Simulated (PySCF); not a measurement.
Bonds: Cu1-As2 2.294 Å, Cu1-S6 2.150 Å, S6-C7 1.828 Å. As2 carries H3, H4, H5; C7 carries H8, H9, H10.

Geometry: PBE0-D3(BJ)/def2-SVP; GIAO absolute shieldings from PySCF 2.14, gas phase, non-relativistic, averaged over equivalent atoms.

At PBE/pcSseg-1 (pcSseg-2 on Cu) (185 basis functions, 35 s wall time on 1 thread of an Arm Neoverse V1, shared host):
| atoms | σ (ppm) |
| --- | --- |
| Cu1 | 1045.3 |
| As2 | 1759.0 |
| H3/H4/H5 | 27.41 |
| H8/H9/H10 | 29.09 |
| S6 | 574.7 |
| C7 | 166.3 |

Question: What do these become at PBE0/pcSseg-1 (pcSseg-2 on Cu)?

Answer: 
| atoms | σ at PBE0/pcSseg-1 (pcSseg-2 on Cu) | change |
| --- | --- | --- |
| Cu1 | 1235.1 | +189.8 |
| As2 | 1800.6 | +41.6 |
| H3/H4/H5 | 27.63 | +0.22 |
| H8/H9/H10 | 29.30 | +0.21 |
| S6 | 657.1 | +82.4 |
| C7 | 172.1 | +5.8 |

The largest change is at Cu1 (Cu bonded to As, S). Cost: 185 basis functions, 33 s wall time on 1 thread of an Arm Neoverse V1, shared host.

Relativistic effects, spin–orbit coupling among them, are left out; they matter for As and for the light atoms bonded to it.
